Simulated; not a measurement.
C2H5S, charge -1, singlet, geometry from GFN2-xTB (a state made from the parent by changing its charge) (a gas-phase anion, which may not be bound at this level), with bond 8-2 at 1.4 times its length; the program with CASSCF(2,3)/STO-3G.

The program was given this input:
Input:
```yaml
crystal:
  periodic: [false, false, false]
  atoms:
    - {symbol: C, position_ang: [1.59179142, -0.33097231, -0.07915002]}
    - {symbol: C, position_ang: [0.13008247, -0.74945248, -0.19235771]}
    - {symbol: S, position_ang: [-1.00334253, 0.61464526, 0.15436876]}
    - {symbol: H, position_ang: [1.79245099, 0.03714438, 0.92651379]}
    - {symbol: H, position_ang: [2.26807614, -1.16750772, -0.29185167]}
    - {symbol: H, position_ang: [1.79890337, 0.47646539, -0.78077874]}
    - {symbol: H, position_ang: [-0.07184808, -1.57031304, 0.51293773]}
    - {symbol: H, position_ang: [-0.14351649, -1.27880932, -1.61380173]}
basis:
  gaussian:
    orbitals: STO-3G
hamiltonian:
  xc: hf
total_charge: -1
magnetization: {spin_polarized: false}
correlation: {active_space: {window: {electrons: 2, orbitals: 3}}}
```

It wrote (shortened):

```
Functional definition: HF
305 factors; integrals over basis functions are off by at most 3.5e-5 eV
mean field evaluation 1: about -12801.2593 eV, gradient 3.2e1 eV
mean field evaluation 2: about -12801.3954 eV, gradient 3.2e1 eV
mean field evaluation 4: about -12805.7846 eV, gradient 2.5e0 eV
mean field evaluation 8: about -12805.8286 eV, gradient 1.2e-3 eV
mean field -12805.82857603 eV, -470.6055200666 hartree, gradient 1.9e-6 eV, S^2 0.000000; 0 other end points of the search recorded, 0 dependent functions left out
reference -12805.82857603 eV, -470.6055200666 hartree; 17, 17 occupied and 7, 7 virtual orbitals, 305 factors
state -12806.84354973 eV, -470.6428196622 hartree
Total energy: -12806.84354973 eV, -470.6428196622 hartree
```
